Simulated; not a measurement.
Values are calculated unless marked as measured or tabulated.
Initial-state core-level shifts of neutral actinium when its valence configuration changes from [Rn] 6d1 7s2. Level of theory: scalar-relativistic Kohn-Sham, PBE, spin-polarised, spherical densities, finite nucleus; open shells are filled with parallel spins first (spin-orbit coupling, left out, can overturn this in heavy ions); Fermi nuclear charge, rms radius 5.6697 fm (a radial shooting solver on a logarithmic mesh with Libxc functionals). Shifts are changes of the shell-averaged eigenvalues in eV (positive: less bound); the change of the density at the nucleus, which sets a Mossbauer isomer shift, is in e/bohr^3, on a base of 5.31e+06.

valence          2s      2p      3s      4d  density at nucleus
6d1 7s1 7p1  -1.150  -1.149  -1.154  -1.154               -97.5
6d2 7s1      +1.059  +1.058  +1.053  +1.048              -111.8
6d2 7p1      -0.206  -0.206  -0.216  -0.222              -220.6
7s2 7p1      -2.416  -2.414  -2.411  -2.402               +36.6
6d1 7p2      -2.393  -2.391  -2.400  -2.400              -213.0

Run times: 6 timed runs behind this took 0.42 to 0.44 s of wall time each (median 0.43 s), on one thread (processor not recorded).
